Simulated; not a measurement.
Results of a calculation; reference values are marked as such.
Bh7+, configuration [Rn] 5f14 (the NIST ground configuration).

Code: a radial shooting solver on a logarithmic mesh with Libxc functionals. Model: scalar-relativistic Kohn-Sham, r2SCAN, spin-polarised, spherical densities, finite nucleus; meta-GGA in the generalised Kohn-Sham scheme; Fermi nuclear charge, rms radius 5.97 fm (estimated from 0.836 A^(1/3) + 0.57 fm).

Energy parts (hartree):
part                        energy
total                  -41475.0150
kinetic                 52905.4183
electron-nucleus      -108432.9549
Hartree                 14674.6894
exchange-correlation     -622.1678

Orbitals (lengths in bohr, moments of r in powers of bohr; r(90%) holds 90 % of the orbital's charge):
| orbital | occ. | eigenvalue (hartree) | <r> | r(90%) | <r^2> |
|---|---|---|---|---|---|
| 1s | 2 | -6251.991 | 0.01069 | 0.0202 | 0.0001649 |
| 2s | 2 | -1248.829 | 0.04482 | 0.0707 | 0.002411 |
| 2p | 6 | -968.4717 | 0.04411 | 0.0725 | 0.002397 |
| 3s | 2 | -333.2050 | 0.1164 | 0.172 | 0.01558 |
| 3p | 6 | -257.6640 | 0.1246 | 0.187 | 0.01807 |
| 3d | 10 | -207.0715 | 0.1146 | 0.177 | 0.01534 |
| 4s | 2 | -95.13189 | 0.2488 | 0.355 | 0.06988 |
| 4p | 6 | -70.58320 | 0.2754 | 0.397 | 0.08608 |
| 4d | 10 | -51.21586 | 0.2844 | 0.419 | 0.09294 |
| 4f | 14 | -32.57504 | 0.2720 | 0.415 | 0.08549 |
| 5s | 2 | -25.77774 | 0.4983 | 0.701 | 0.2774 |
| 5p | 6 | -17.79048 | 0.5704 | 0.808 | 0.3649 |
| 5d | 10 | -10.89879 | 0.6489 | 0.937 | 0.4772 |
| 5f | 14 | -4.53779 | 0.8154 | 1.24 | 0.7775 |
| 6s | 2 | -6.80634 | 1.042 | 1.47 | 1.208 |
| 6p | 6 | -4.71601 | 1.267 | 1.79 | 1.785 |

The highest occupied level is 5f at -123.48 eV. For comparison, the ionisation energy in NIST's Atomic Spectra Database is 134 eV (theoretical). In exact Kohn-Sham theory the highest level is minus the ionisation energy, but local and semilocal functionals leave it too shallow, through self-interaction and a potential that decays too fast; potentials with the right tail come closer. Summed over all electrons, <r^2> = 34.62 bohr^2, which gives a Langevin (diamagnetic) susceptibility term of -27.4 x 10^-6 cm^3/mol. The electron density at the nucleus is 2.566e+07 e/bohr^3 (large components only). The density falls to 0.001 e/bohr^3 at r = 2.67 bohr.

Beside tabulated values, note that scalar-relativistic runs lack spin-orbit coupling.

The run behind this needed 0.38 s of wall time on one thread (processor not recorded).
